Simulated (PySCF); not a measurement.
## Ionisation energy of Po⁷⁹⁺ by level of theory

Po⁷⁹⁺ [He] 2s2 2p1 (2P) → Po⁸⁰⁺ [He] 2s2 (1S), as a difference of total energies. Calculation: PySCF 2.14, in an even-tempered Gaussian basis (18 s from 62 bohr⁻², ratio 2.2; 13 p from 80 bohr⁻², ratio 2.2; 5 d from 290 bohr⁻², ratio 2.4; 5 f from 440 bohr⁻², ratio 2.4; 4 g from 660 bohr⁻², ratio 2.4); scalar relativity by spin-free X2C-1e. Correlated levels: nothing frozen; virtual orbitals above 40 to 60 times the deepest correlated orbital energy dropped. The calculations carry no spin-orbit coupling.

| method | ionisation energy (eV) |
| --- | --- |
| UHF | 23514.4 |
| LDA | 23501.3 |
| PBE | 23516.6 |
| PBE0 | 23516.3 |
| r2SCAN | 23521.1 |
| BLYP | 23519.4 |
| BHandHLYP | 23517.7 |
| MP2 (all electrons) | 23514.5 |
| SCS-MP2 (all electrons) | 23514.3 |

A first-order spin-orbit estimate (lowest level to lowest level, LS coupling) adds 1588.5 eV.

For this ion Breit and QED terms and the two-electron picture change, all absent here, outweigh the differences among the correlated methods.

First order in ζ underestimates the shift of j = l − 1/2 levels at high Z.

For comparison: 25360 ± 140 eV (theoretical estimate listed by NIST; NIST Atomic Spectra Database, ionization energies).
